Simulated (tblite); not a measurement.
C8H9NO.
Numbering: `[CH2:1]=[C:2]1[CH:3]=[CH:4]/[C:5]1=[CH:6]/[NH:7][C:8]([CH3:9])=[O:10]` (hydrogens: H11, H12 on C1; H13 on C3; H14 on C4; H15 on C6; H16 on N7; H17, H18, H19 on C9)

Computed with GFN2-xTB (tblite), gas phase: L-BFGS steps from a force-field or distance-geometry start until the largest atomic force falls under 0.01 eV/Å.

Step 9: E = -778.6093 eV
```
atom  x, y, z in Å  |  force x, y, z in eV/Å
C1     -1.9397    1.6786    0.8000    0.024  -0.058  -0.041
C2     -2.1150    0.5690    0.1034    0.029   0.073   0.074
C3     -3.2834   -0.1300   -0.4489   -0.092   0.019  -0.022
C4     -2.5250   -1.1188   -0.9695    0.060  -0.050  -0.012
C5     -1.2748   -0.5278   -0.4694    0.155   0.019   0.016
C6      0.0150   -0.8538   -0.5230   -0.090   0.043   0.022
N7      1.0668   -0.1373    0.0328    0.098  -0.114  -0.054
C8      2.3489   -0.6097   -0.1077    0.117   0.002   0.010
C9      3.4591    0.2112    0.5239   -0.038  -0.022  -0.008
O10     2.5841   -1.6377   -0.7091   -0.059   0.206   0.115
H11    -2.7772    2.2944    1.0790   -0.003   0.021   0.018
H12    -0.9680    2.0134    1.1130    0.072   0.077   0.051
H13    -4.3302    0.0940   -0.4284   -0.081  -0.013  -0.015
H14    -2.7433   -2.0051   -1.5340    0.069  -0.017  -0.002
H15     0.3701   -1.7436   -1.0232   -0.135  -0.068  -0.061
H16     0.8443    0.7129    0.5308    0.170  -0.056  -0.020
H17     3.3327    0.3280    1.6000   -0.138  -0.081  -0.073
H18     4.3828   -0.3355    0.3355   -0.015   0.131   0.063
H19     3.5433    1.2070    0.0872   -0.140  -0.113  -0.061
```

Step 10: E = -778.6155 eV
```
atom  x, y, z in Å  |  force x, y, z in eV/Å
C1     -1.9423    1.6806    0.8009    0.032   0.028   0.012
C2     -2.1156    0.5716    0.1047    0.036  -0.045   0.013
C3     -3.2839   -0.1277   -0.4473   -0.054  -0.033  -0.056
C4     -2.5263   -1.1168   -0.9689    0.143  -0.018   0.027
C5     -1.2734   -0.5297   -0.4695    0.039   0.147   0.069
C6      0.0161   -0.8552   -0.5238   -0.081   0.005   0.000
N7      1.0691   -0.1402    0.0314    0.078  -0.101  -0.046
C8      2.3511   -0.6103   -0.1072    0.099  -0.144  -0.085
C9      3.4560    0.2085    0.5227    0.015   0.042   0.033
O10     2.5896   -1.6376   -0.7094   -0.088   0.189   0.106
H11    -2.7772    2.3019    1.0839    0.041  -0.043  -0.017
H12    -0.9690    2.0132    1.1125    0.071   0.083   0.055
H13    -4.3312    0.0920   -0.4301   -0.092   0.008  -0.004
H14    -2.7351   -2.0044   -1.5324    0.019  -0.047  -0.027
H15     0.3688   -1.7465   -1.0254   -0.131  -0.036  -0.041
H16     0.8513    0.7106    0.5296    0.138  -0.041  -0.012
H17     3.3237    0.3260    1.5957   -0.130  -0.066   0.015
H18     4.3856   -0.3285    0.3397   -0.019   0.095   0.045
H19     3.5327    1.2019    0.0854   -0.115  -0.025  -0.086
```

Step 11: E = -778.6220 eV
```
atom  x, y, z in Å  |  force x, y, z in eV/Å
C1     -1.9442    1.6848    0.8030    0.034  -0.096  -0.059
C2     -2.1164    0.5728    0.1059    0.049   0.112   0.105
C3     -3.2846   -0.1263   -0.4468   -0.077  -0.035  -0.055
C4     -2.5252   -1.1141   -0.9673    0.178  -0.096  -0.015
C5     -1.2715   -0.5286   -0.4683   -0.030   0.199   0.092
C6      0.0169   -0.8571   -0.5247   -0.040  -0.002   0.000
N7      1.0733   -0.1450    0.0292    0.016  -0.090  -0.046
C8      2.3552   -0.6120   -0.1073    0.017  -0.145  -0.093
C9      3.4525    0.2061    0.5220    0.046   0.096   0.064
O10     2.5949   -1.6360   -0.7089   -0.040  -0.045  -0.030
H11    -2.7763    2.3099    1.0894    0.055  -0.083  -0.042
H12    -0.9690    2.0145    1.1128    0.063   0.083   0.054
H13    -4.3344    0.0898   -0.4320   -0.028   0.007   0.002
H14    -2.7248   -2.0045   -1.5312   -0.010  -0.020  -0.015
H15     0.3645   -1.7505   -1.0287   -0.128   0.000  -0.017
H16     0.8627    0.7061    0.5273    0.085   0.006   0.013
H17     3.3103    0.3223    1.5908   -0.114  -0.033   0.123
H18     4.3887   -0.3182    0.3458    0.003   0.046   0.026
H19     3.5177    1.1954    0.0815   -0.078   0.095  -0.105
```

Question: Estimate the geometry and energy of step 12. (The exact step hangs on the optimiser's Hessian estimate; all steps are aligned on step 11, rigid shifts and turns removed.)

Answer: E = -778.6278 eV, largest force 0.225 eV/Å
```
atom  x, y, z in Å  |  force x, y, z in eV/Å
C1     -1.9455    1.6865    0.8036    0.095   0.127   0.089
C2     -2.1168    0.5769    0.1093   -0.057  -0.122  -0.066
C3     -3.2864   -0.1257   -0.4474    0.063  -0.077  -0.053
C4     -2.5212   -1.1133   -0.9660    0.101   0.026   0.043
C5     -1.2703   -0.5242   -0.4655    0.003   0.157   0.079
C6      0.0176   -0.8590   -0.5256   -0.091   0.035   0.014
N7      1.0774   -0.1511    0.0264   -0.005  -0.039  -0.018
C8      2.3594   -0.6154   -0.1084   -0.035  -0.154  -0.100
C9      3.4496    0.2055    0.5225    0.027   0.113   0.066
O10     2.5995   -1.6371   -0.7101    0.009  -0.194  -0.113
H11    -2.7748    2.3166    1.0942    0.083  -0.129  -0.069
H12    -0.9682    2.0169    1.1138    0.009   0.056   0.033
H13    -4.3379    0.0880   -0.4338    0.017  -0.002   0.000
H14    -2.7151   -2.0047   -1.5301   -0.021  -0.018  -0.016
H15     0.3588   -1.7540   -1.0319   -0.126   0.019  -0.005
H16     0.8748    0.7012    0.5249    0.041   0.020   0.019
H17     3.2956    0.3186    1.5885   -0.087   0.001   0.170
H18     4.3917   -0.3077    0.3521    0.020   0.016   0.017
H19     3.5019    1.1911    0.0762   -0.044   0.164  -0.091
```

The energy changes by -0.0058 eV. The first-order estimate −F·Δx gives -0.0084 eV and the mean of the old and new forces, exact on a quadratic surface, -0.0058 eV. The step makes an angle of 65° with the force vector and moves no atom by more than 0.017 Å.

The cost below is that of the whole relaxation. Time: 0.39 s. Hardware: an Arm Neoverse V1 with one thread, shared host with 64 logical CPUs at a one-minute load of 22.
